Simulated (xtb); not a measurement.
xtb input:

```bash
xtb mol.xyz --gfn 1 --sp --chrg 0 --uhf 1
```
mol.xyz:
```
2

Ti    -0.00000000    -0.00000000    -0.37574729
N      0.00000000     0.00000000     1.18092005
```

What final total energy does it print?

-4.28792 Eh (GFN1-xTB).
